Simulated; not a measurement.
Program: an electronic-structure code. Geometries: PBE0-D4/def2-TZVP. ΔE: electronic, gas phase. CBS: MP2 limit from def2 TZ/QZ plus the TZ coupled-cluster correction, frozen cores. This one scheme is used for every species. DFT in def2-TZVPP. B3LYP here is the variant with VWN-RPA as its local correlation; programs differ in this. Each species was taken in one conformer, which may not be the lowest.

`F[SiH2]C#C[SiH2]Cl` + `O[SiH](O)F` → `O[SiH](F)O[SiH2]Cl` + `C#C[SiH2]F`  (ligand exchange at the Si–C bond)

Question: Is it downhill or uphill in electronic energy at CCSD(T)/CBS, and by how much? (Estimate.)

Answer: the program gave: Downhill: ΔE = -20.7 kcal/mol.

Question: What do these levels give: B3LYP-D4, CAM-B3LYP-D4, PBE-QIDH, revPBE, BLYP, r2SCAN, PBE0, B3LYP, CCSD(T)/def2-SVP, CCSD(T)/def2-TZVPP, HF/CBS(def2), CCSD/CBS(def2)? (Best estimate.)

Answer: The calculation gave: B3LYP-D4 -21.2, CAM-B3LYP-D4 -22.2, PBE-QIDH -19.6, revPBE -15.7, BLYP -18.4, r2SCAN -19.7, PBE0 -18.1, B3LYP -19.7, CCSD(T)/def2-SVP -20.1, CCSD(T)/def2-TZVPP -20.4, HF/CBS(def2) -24.1, CCSD/CBS(def2) -21.3 kcal/mol.

Largest T1 diagnostic among the species: 0.012.

In def2-TZVPP, CCSD(T) changes the Hartree–Fock value by +3.1 kcal/mol (the triples alone add +0.6 kcal/mol) and MP2 changes it by +3.6 kcal/mol. From BLYP to BHLYP (50 % exact exchange), in def2-TZVPP and without D4, ΔE moves by −3.3 kcal/mol. Leaving LDA and LC-ωPBE aside and taking each functional with its dispersion term where it has one, the values, not all of them listed here, spread over 5.6 kcal/mol, from BHLYP-D4 to revPBE-D4. LDA lies −1.8 kcal/mol from PBE without D4.

Wall times of runs on species here (7 to 10 atoms): revPBE-D4/def2-TZVPP single point (4 runs), 0.9 to 2.8 s each on 2 to 4 threads; LC-wPBE/def2-TZVPP single point (2 runs), 1.6 to 3.2 s each on 2 threads; B3LYP-D4/def2-TZVPP single point (4 runs), 2.4 to 8 s each on 2 to 4 threads; PBE0-D4/def2-TZVP vibrational analysis (4 runs), 54 s to 4.4 min each on 2 to 4 threads. They ran on AMD EPYC 9R05 or Intel Xeon Platinum 8259CL (where recorded). Some hosts were shared, so the times are rough. The program was a development build.
